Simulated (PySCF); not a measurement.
A PySCF script (with the pyscf-properties extension) for the NMR shieldings of SMILES B(C[N@H+]([BH3-])CC)C=C, C₅H₁₅B₂N, on a GFN2-xTB geometry:

```python
import basis_set_exchange as bse
import numpy as np
from pyscf import gto, dft
from pyscf.prop import nmr

atoms = """
B    -0.187257   -1.676940    0.105825
N    -0.882919   -0.244686    0.300400
C    -2.263135   -0.150174   -0.180400
C    -2.938565    1.160998    0.199598
C     0.089990    0.682846   -0.302657
B     1.509490    0.043139    0.178600
C     2.683603    0.024200   -0.869229
C     3.974095    0.097433   -0.568760
H    -0.383364   -2.071260   -0.991223
H    -0.499798   -2.416147    0.977315
H     1.028433   -1.350810    0.213615
H    -0.878369   -0.062883    1.301727
H    -2.243769   -0.266565   -1.266477
H    -2.820721   -0.993123    0.237639
H    -3.971597    1.155655   -0.137553
H    -2.933032    1.299347    1.279729
H    -2.435895    2.007500   -0.261662
H    -0.035450    0.632787   -1.385288
H    -0.098159    1.714518    0.007489
H     1.787431    0.235964    1.311993
H     2.430462   -0.061232   -1.923027
H     4.757687    0.083093   -1.312652
H     4.306084    0.183324    0.454194
"""
names = dict.fromkeys(["B", "N", "C", "H"], "pcSseg-1")
basis = {el: gto.basis.parse(bse.get_basis(n, elements=[el], fmt="nwchem")) for el, n in names.items()}
mol = gto.M(atom=atoms, basis=basis, charge=0, verbose=0)
mf = dft.RKS(mol, xc="PBE0")
mf.grids.level = 2
mf.grids.alignment = dft.numint.BLKSIZE   # the property module wants whole blocks of grid points
mf.conv_tol = 1e-9
mf.kernel()

calc = nmr.RKS(mf)   # GIAO
C = mf.mo_coeff
Co = C[:, mf.mo_occ > 0]
resp = mf.gen_response(singlet=True, hermi=2)
def vind(x):   # induced exchange potential for any number of trial vectors
    d = np.einsum("pi,xij,qj->xpq", C, 2 * x.reshape(-1, C.shape[1], Co.shape[1]), Co, optimize=True)
    return np.einsum("xpq,pi,qj->xij", resp(d - d.transpose(0, 2, 1)), C, Co, optimize=True).ravel()
mo1, _ = nmr.rhf.solve_mo1(calc, with_cphf=vind)
sigma = calc.kernel(mo1)
for i, s in enumerate(sigma):   # ppm
    w = np.linalg.eigvalsh((s + s.T) / 2)
    print("%2d %-2s iso %8.1f  s11 %8.1f  s22 %8.1f  s33 %8.1f" % (i, mol.atom_pure_symbol(i), w.mean(), *w))
```

**Question.** Give the expected output.

**Answer.** 
```
 0 B  iso    109.3  s11     92.7  s22    105.7  s33    129.4
 1 N  iso    199.9  s11    176.4  s22    195.0  s33    228.2
 2 C  iso    135.2  s11    110.2  s22    124.3  s33    171.2
 3 C  iso    172.0  s11    156.2  s22    172.8  s33    187.0
 4 C  iso    139.4  s11    115.8  s22    125.6  s33    176.6
 5 B  iso     92.5  s11     70.0  s22     89.1  s33    118.5
 6 C  iso     34.7  s11    -91.0  s22     28.7  s33    166.2
 7 C  iso     45.8  s11    -73.6  s22     54.8  s33    156.2
 8 H  iso     29.1  s11     26.4  s22     28.6  s33     32.3
 9 H  iso     29.0  s11     26.0  s22     27.8  s33     33.1
10 H  iso     32.7  s11     27.4  s22     32.3  s33     38.5
11 H  iso     29.0  s11     23.6  s22     26.6  s33     36.8
12 H  iso     29.3  s11     24.7  s22     29.5  s33     33.8
13 H  iso     28.8  s11     23.5  s22     28.7  s33     34.3
14 H  iso     30.5  s11     26.1  s22     27.3  s33     38.0
15 H  iso     30.9  s11     26.7  s22     28.8  s33     37.3
16 H  iso     30.1  s11     25.6  s22     29.9  s33     34.8
17 H  iso     29.5  s11     26.4  s22     28.1  s33     34.0
18 H  iso     29.0  s11     24.9  s22     28.5  s33     33.6
19 H  iso     27.7  s11     25.7  s22     27.1  s33     30.2
20 H  iso     25.0  s11     20.9  s22     24.7  s33     29.6
21 H  iso     25.6  s11     22.6  s22     24.9  s33     29.3
22 H  iso     25.6  s11     22.2  s22     25.1  s33     29.6
```

These numbers come from an equivalent density-fitted implementation of the same equations, which agrees with the script to about 0.01 ppm for H and up to a few tenths of a ppm for heavy atoms, so last digits may differ.

Size and cost of the density-fitted run: 211 basis functions, 87 s wall time on 1 thread of an Arm Neoverse N1, shared host; peak memory 1 GiB.
